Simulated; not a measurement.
Species: In7Sb7H20 nanodot, charge 0, multiplicity 1, gas phase. Level: PBE0-D3(BJ)/def2-SVP // PBE-D3(BJ)/def2-SVP. def2 core potentials replace the inner electrons of In, Sb. 1 Ha = 27.2114 eV.

```json
[
 {"state (all at the geometry of the parent)": "parent, N electrons", "total energy (Ha)": "-3024.98587"},
 {"state (all at the geometry of the parent)": "N − 1 electrons", "total energy (Ha)": "-3024.70720"},
 {"state (all at the geometry of the parent)": "N + 1 electrons", "total energy (Ha)": "-3025.02508"}
]
```

Q: Work out the vertical ionisation energy, the vertical electron affinity, and from them the chemical potential μ = −(IE + EA)/2, the hardness η = IE − EA and the electrophilicity μ²/(2η).

A: IE = E(N − 1) − E(N) = 0.27867 Ha = 7.58 eV. EA = E(N) − E(N + 1) = 0.03921 Ha = 1.07 eV. Both are measured against an electron at rest far away. Fundamental gap IE − EA = 6.51 eV. The basis has no diffuse functions, which puts the anion too high, so the affinity is too small and the gap too large. μ = −(7.58 + 1.07)/2 = -4.33 eV. η = 6.51 eV. μ²/(2η) = 1.44 eV.
